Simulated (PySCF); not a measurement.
A small calculation by hand: oscillator strength and radiative lifetime

In(OH)3(PH3) (H6InO3P), SMILES P.[In]([OH])([OH])[OH] (of its parts, which are bonded in the computed structure), neutral, multiplicity 1.

Coordinates come from a PBE0-D3(BJ)/def2-SVP optimisation. The structure was generated by enumeration; whether it is a known compound was not checked. The def2 effective core potentials stand for the cores of In; spin–orbit coupling is left out. Other conformers were not sampled.

PySCF with TDA-ωB97X/def2-SVPD puts the first singlet state with f over 0.02 at 6.01 eV (vertical), with the transition dipole (-0.039, 0.579, 0.162) in atomic units.

### Question
Find the oscillator strength, the wavelength and the radiative lifetime that this transition would have in vacuum if emission retraced absorption.

### Answer

|μ|² = 0.3630 au, so |μ| = 1.53 D. ΔE = 6.01/27.211 = 0.2209 hartree. f = (2/3) ΔE |μ|² = 0.053 (the program prints 0.053).
λ = 1239.84/6.01 = 206 nm; ν = 48474 cm⁻¹.
Einstein's coefficient A = 0.6670 ν² f s⁻¹ (ν in cm⁻¹) = 8.4e7 s⁻¹, so τ = 1/A = 12 ns. This state is S2; the lower singlet has f = 0.006. The figure is the radiative limit of this one transition; relaxation, internal conversion, crossing to triplets and a medium change what is measured.
